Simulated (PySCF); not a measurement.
A survey of 29Si NMR shifts

Non-relativistic Hamiltonian, equivalent nuclei averaged, gas phase, single conformer. Geometry: GFN2-xTB; NMR shieldings at PBE0/pcSseg-1/GIAO; PySCF 2.14.0 with density-fitted response routines.

Shieldings were converted by a linear fit to measured shifts: 29Si (scatter 8.9 ppm rms, 25.8 ppm with the 6 outliers that the fit left out vs TMS, solution or neat liquid). Occasional misses reach two or three times the rms, and more in compound classes unlike the fitted ones.

(1) Give the 29Si shifts of `Cl[SiH2]c1ccco1`, `FC(F)C1[SiH2]C[SiH2]1`, `CC#CCS[SiH2]C`, `CCCOC[Si@@H](C)[SiH3]`, `C=C[SiH2]/C=C\SC`, `C[SiH2]/C=C\C(C)=S`, `C=C([SiH2]F)SC`.

(2) Match the shifts -10.4, -34.9, -50.2, -75.3 ppm to `Cl[SiH2]c1ccco1`, `CCC#C[SiH2]SC`, `CC(=S)[C@@H]1CC[SiH2]1`, `CCO/C=C/[Si@@H](C#N)C=O`.

Results:

(1) 
```
                                                   compound                                            environment  δ (ppm)
                                            Cl[SiH2]c1ccco1                           silicon bonded to C, Cl, 2 H    -34.9
                                      FC(F)C1[SiH2]C[SiH2]1  silicon bonded to 2 C, 2 H, in a 4-membered ring (×2)    -37.5
                                              CC#CCS[SiH2]C                            silicon bonded to C, S, 2 H    -27.2
[CH3:1][CH2:2][CH2:3][O:4][CH2:5][Si@@H:6]([CH3:7])[SiH3:8]                      Si6: silicon bonded to 2 C, Si, H    -35.5
[CH3:1][CH2:2][CH2:3][O:4][CH2:5][Si@@H:6]([CH3:7])[SiH3:8]                         Si8: silicon bonded to Si, 3 H   -102.8
                                           C=C[SiH2]/C=C\SC                             silicon bonded to 2 C, 2 H    -54.1
                                         C[SiH2]/C=C\C(C)=S                             silicon bonded to 2 C, 2 H    -55.9
                                             C=C([SiH2]F)SC                            silicon bonded to C, F, 2 H    -15.5
```

(2) -10.4: CC(=S)[C@@H]1CC[SiH2]1 (silicon bonded to 2 C, 2 H, in a 4-membered ring); -34.9: Cl[SiH2]c1ccco1 (silicon bonded to C, Cl, 2 H); -50.2: CCC#C[SiH2]SC (silicon bonded to C, S, 2 H); -75.3: CCO/C=C/[Si@@H](C#N)C=O (silicon bonded to 3 C, H).

Run times: 11 timed runs behind this (PBE0/pcSseg-1 NMR shielding; inputs of 12 to 24 atoms) took 17 s to 2 min of wall time each (median 50 s), on one thread of various Arm Neoverse and Intel Xeon processors (where recorded). Some hosts were shared with other jobs, which can slow a run.
